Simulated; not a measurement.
Fractional charge and spin in the 7p shell of tennessine: the spin-up occupation runs from 2 to 3 and the spin-down occupation from 2 to 3; the fullest corner is Ts-, [Rn] 5f14 6d10 7s2 7p(up 3, down 3). All-electron calculation, scalar-relativistic Kohn-Sham, r2SCAN, spin-polarised, spherical densities, finite nucleus; meta-GGA in the generalised Kohn-Sham scheme; Fermi nuclear charge, rms radius of each element as measured or else 0.836 A^(1/3) + 0.57 fm. Program: a radial shooting solver on a logarithmic mesh with Libxc functionals. Energy (eV) minus the two flat planes that join the four corners (they meet along the diagonal where the two added fractions sum to one electron); zero is where a piecewise linear energy would lie.

down \ up       2    2.25     2.5    2.75       3
2           0.000  -0.646  -0.856  -0.637   0.000
2.25       -0.646  -0.803  -0.536   0.145  -0.550
2.5        -0.856  -0.536   0.193  -0.458  -0.723
2.75       -0.637   0.145  -0.458  -0.679  -0.533
3           0.000  -0.550  -0.723  -0.533   0.000

Corners above the fullest one (they belong to Ts and the next ion): (up 3, down 2) 2.989 eV, (up 2, down 3) 2.989 eV, (up 2, down 2) 13.092 eV. With half an added electron in each spin the energy lies 0.193 eV from the planes, and with half an added electron in spin up alone -0.856 eV. The planes are only a guide here: the flat-plane condition holds for ground states with one frontier orbital, while this shell is degenerate and averaged over m.

Run times: 15 timed runs behind this needed 0.43 to 0.44 s of wall time each (median 0.44 s), on one thread (processor not recorded).
